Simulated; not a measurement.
Input (CCSD(T)/aug-cc-pVDZ):

Input:
```yaml
crystal:
  periodic: [false, false, false]
  atoms:
    - {symbol: B, position_ang: [-0.69550610, 0.84456933, -0.96910073]}
    - {symbol: H, position_ang: [-1.34476674, 0.15754573, -1.73723420]}
    - {symbol: O, position_ang: [-0.52308448, 2.08483335, -0.86299569]}
    - {symbol: Se, position_ang: [0.23658860, -0.62929762, 0.36130393]}
    - {symbol: H, position_ang: [0.96296081, 0.33705993, 1.20236960]}
basis:
  gaussian:
    orbitals: aug-cc-pVDZ
total_charge: -1
magnetization: {spin_polarized: false}
correlation: {method: ccsd_t, electrons: outside_noble_gas}
output: {forces: true}
```

End of the output:

```
cycle   7  -12.25846360 eV  change   -1.8e-4 eV  update   5.1e-4
cycle   8  -12.25832502 eV  change    1.4e-4 eV  update   2.2e-4
cycle   9  -12.25828471 eV  change    4.0e-5 eV  update   8.4e-5
cycle  10  -12.25834583 eV  change   -6.1e-5 eV  update   4.0e-5
cycle  11  -12.25831089 eV  change    3.5e-5 eV  update   1.5e-5
cycle  12  -12.25830686 eV  change    4.0e-6 eV  update   6.2e-6
perturbative correction -0.46587732 eV, -0.0171206757 hartree
the calculation of the forces begins
Total energy: -68058.27065521 eV, -2501.0953150262 hartree
Atom 0 at    -0.695506     0.844569    -0.969101 Å, force    -0.034323    -1.285207     0.074959 eV/Å
Atom 1 at    -1.344767     0.157546    -1.737234 Å, force    -0.179926    -0.170799    -0.214682 eV/Å
Atom 2 at    -0.523084     2.084833    -0.862996 Å, force     0.209794     1.446395     0.134905 eV/Å
Atom 3 at     0.236589    -0.629298     0.361304 Å, force    -0.076773    -0.109482    -0.088216 eV/Å
Atom 4 at     0.962961     0.337060     1.202370 Å, force     0.081228     0.119093     0.093034 eV/Å
Dipole moment:     0.229875    -0.708428     0.360027 e Å
```
